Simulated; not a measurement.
Problem. Calculated with a radial shooting solver on a logarithmic mesh with Libxc functionals: scalar-relativistic Kohn-Sham, PBE, spin-polarised, spherical densities, finite nucleus; open shells are filled with parallel spins first (spin-orbit coupling, left out, can overturn this in heavy ions); Fermi nuclear charge, rms radius of each element as measured or else 0.836 A^(1/3) + 0.57 fm. Response by self-consistent Sternheimer equations with the Hartree and adiabatic LDA kernel, the relativistic mass of each level held fixed and spin-orbit coupling left out. For heavy and open-shell atoms this level of theory can miss by tens of per cent. Rank Tl3+, At7+, Pt, Hg2+, Pb4+, Bi5+, Au+, Po6+, Rn8+ (NIST ground configurations) by static dipole polarisability, largest first.

Solution. Pt 39.07, Au+ 14.37, Hg2+ 8.170, Tl3+ 5.369, Pb4+ 3.837, Bi5+ 2.897, Po6+ 2.274, At7+ 1.836, Rn8+ 1.516 bohr^3.

Cost: 9 timed runs behind this took 2.9 to 3.5 s of wall time each (median 3 s), on one thread (processor not recorded).
